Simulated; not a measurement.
All-electron atom: the francium ion Fr16+ in [Xe] 4f14 5d3. All-electron calculation, scalar-relativistic Kohn-Sham, PBE, spin-unpolarised, spherical densities, point nucleus. Program: a radial shooting solver on a logarithmic mesh with Libxc functionals.

Normalised radial functions P(r) = r R(r), r in bohr:

```
   r/bohr * 4p (the largest magnitude, 1.69, reaches the edge; | marks zero)
0.0006627                             *
0.0009887                             *
 0.001487                             *
 0.002236                             |*
 0.003336                             |*
 0.005016                             | *
 0.007483                             |  *
  0.01125                             |     *
  0.01679                             |        *
  0.02525                             |           *
  0.03796                             |           *
  0.05664                             |    *
  0.08517                   *         |
   0.1271           *                 |
   0.1911                            *|
    0.285                             |                         *
   0.4286                             |                          *
   0.6446                             |         *
   0.9616                             |*
    1.446                             *
    2.157                             *
```

4p: eigenvalue -1152.1 eV, 2 radial nodes at r = 0.0651, 0.193 bohr, <r> = 0.374 bohr, 90 % of the charge inside 0.540 bohr.

Cost: the calculation behind this took 0.17 s (wall time) on one thread (processor not recorded).
